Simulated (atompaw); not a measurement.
## Plane-wave convergence, PAW (atompaw) potential for La

- Element: La (Z = 57)
- Generator: atompaw 4.2.0.5
- Type: PAW
- Functional: PBE
- Relativity: scalar-relativistic
- Frozen core: [Kr]
- Valence charge: 21
- Reference configuration: 4d10 4f0 5s2 5p6 5d1 6s2 6p0
- Partial waves: 5s (bound): rc 2.35 bohr; 6s (bound): rc 2.25 bohr; 5p (bound): rc 3.00 bohr; 6p (bound, empty): rc 3.00 bohr; 4d (bound): rc 1.20 bohr; 5d (bound): rc 1.05 bohr; 4f (bound, empty): rc 2.15 bohr; 4f channel at 2.1 Ry: rc 2.15 bohr
- Local potential: bessel scheme, radius 2.85 bohr
- Core correction: smooth core density matched at 2.30 bohr
- Augmentation charge: sinc compensation charge, radius 2.40 bohr; PAW radius 3.00 bohr; waves and projectors: custom rrkj gramschmidtortho

The pseudo-atom Hamiltonian at the reference potential is diagonalised in spherical Bessel functions j_l(qr) that vanish at 20 bohr, with q² up to the cutoff. All-electron valence levels (Ry): 5s -2.8609, 6s -0.2704, 5p -1.6464, 6p -0.0994, 4d -7.6327, 5d -0.2271, 4f -0.3193.

Problem. How do the lowest levels (Ry) of each channel move with the cutoff, and are there ghosts?

Solution.

| cutoff (Ry) | s #1 | s #2 | s #3 | p #1 | p #2 | p #3 | d #1 | d #2 | f #1 | Σ f·Δε (mRy) |
| --- | --- | --- | --- | --- | --- | --- | --- | --- | --- | --- |
| 8 | -2.8568 | -0.2667 | 0.0017 | -1.6448 | -0.0842 | 0.0505 | -0.9425 | 0.0179 | 0.0891 | 67171.6 |
| 15 | -2.8606 | -0.2702 | 0.0011 | -1.6463 | -0.0991 | 0.0446 | -2.8801 | -0.0012 | -0.1037 | 47752.5 |
| 21 | -2.8608 | -0.2704 | 0.0010 | -1.6464 | -0.0992 | 0.0446 | -4.6560 | -0.0129 | -0.2915 | 29981.6 |
| 30 | -2.8609 | -0.2704 | 0.0010 | -1.6464 | -0.0993 | 0.0445 | -6.0882 | -0.0253 | -0.3188 | 15647.0 |
| 45 | -2.8609 | -0.2704 | 0.0010 | -1.6464 | -0.0993 | 0.0445 | -7.3071 | -0.0534 | -0.3193 | 3429.3 |
| 60 | -2.8609 | -0.2704 | 0.0010 | -1.6464 | -0.0993 | 0.0445 | -7.5961 | -0.0972 | -0.3193 | 495.7 |
| 80 | -2.8609 | -0.2705 | 0.0010 | -1.6464 | -0.0993 | 0.0445 | -7.6299 | -0.1595 | -0.3193 | 95.5 |
| 100 | -2.8609 | -0.2705 | 0.0010 | -1.6464 | -0.0993 | 0.0445 | -7.6307 | -0.2076 | -0.3194 | 39.3 |
| 140 | -2.8609 | -0.2705 | 0.0010 | -1.6464 | -0.0993 | 0.0445 | -7.6324 | -0.2267 | -0.3194 | 3.0 |
| 200 | -2.8609 | -0.2705 | 0.0010 | -1.6464 | -0.0993 | 0.0445 | -7.6326 | -0.2270 | -0.3194 | 0.6 |
| 260 | -2.8609 | -0.2705 | 0.0010 | -1.6464 | -0.0993 | 0.0445 | -7.6326 | -0.2271 | -0.3194 | 0.2 |
| 400 | -2.8609 | -0.2705 | 0.0010 | -1.6464 | -0.0993 | 0.0445 | -7.6327 | -0.2271 | -0.3194 | 0.0 |

Result: no extra level below or beside the all-electron valence levels (s, p, d, f tested); 10 mRy is reached at 120 Ry and 1 mRy at 200 Ry.

Time and hardware: the atompaw run behind this took 6.5 s (wall time) on one thread (processor not recorded).
